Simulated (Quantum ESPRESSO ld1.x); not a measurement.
Question: The mean radii <r> (bohr) of the occupied orbitals of an atom or ion are listed with their occupations. All-electron calculation, scalar-relativistic Kohn-Sham, exchange-only LDA, spin-polarised, spherical densities, point nucleus. Program: ld1.x of Quantum ESPRESSO 7.5.

| orbital | occ. | <r> |
|---|---|---|
| 1s up | 1 | 0.01387 |
| 1s down | 1 | 0.01387 |
| 2s up | 1 | 0.05825 |
| 2s down | 1 | 0.05825 |
| 2p up | 3 | 0.05414 |
| 2p down | 3 | 0.05414 |
| 3s up | 1 | 0.1503 |
| 3s down | 1 | 0.1503 |
| 3p up | 3 | 0.1543 |
| 3p down | 3 | 0.1543 |
| 3d up | 5 | 0.1403 |
| 3d down | 5 | 0.1403 |
| 4s up | 1 | 0.3260 |
| 4s down | 1 | 0.3260 |
| 4p up | 3 | 0.3509 |
| 4p down | 3 | 0.3509 |
| 4d up | 5 | 0.3645 |
| 4d down | 5 | 0.3645 |
| 4f up | 7 | 0.3624 |
| 4f down | 7 | 0.3623 |
| 5s up | 1 | 0.6822 |
| 5s down | 1 | 0.6812 |
| 5p up | 3 | 0.7695 |
| 5p down | 3 | 0.7678 |
| 5d up | 5 | 0.9116 |
| 5d down | 5 | 0.9077 |
| 6s up | 1 | 1.509 |
| 6s down | 1 | 1.511 |
| 6p up | 3 | 1.836 |
| 6p down | 2 | 1.852 |
| 5f up | 3 | 1.531 |

Name the element and its charge. Open shells, if any, are filled with parallel spins first.

Answer: Z = 91, protactinium, charge +3: Pa3+ in [Hg] 5f3 6p5. The 1s radius gives Z: for a bare nucleus <r> = (2 gamma + 1)/(2Z) with gamma = sqrt(1 - (Z/c)^2), 0.01371 bohr for Z = 91, and screening makes it slightly larger (0.01387 here). The occupations add up to 88, and the charge is Z minus that.

Time and hardware: the calculation behind this took 1.8 s of wall time on one thread (processor not recorded).
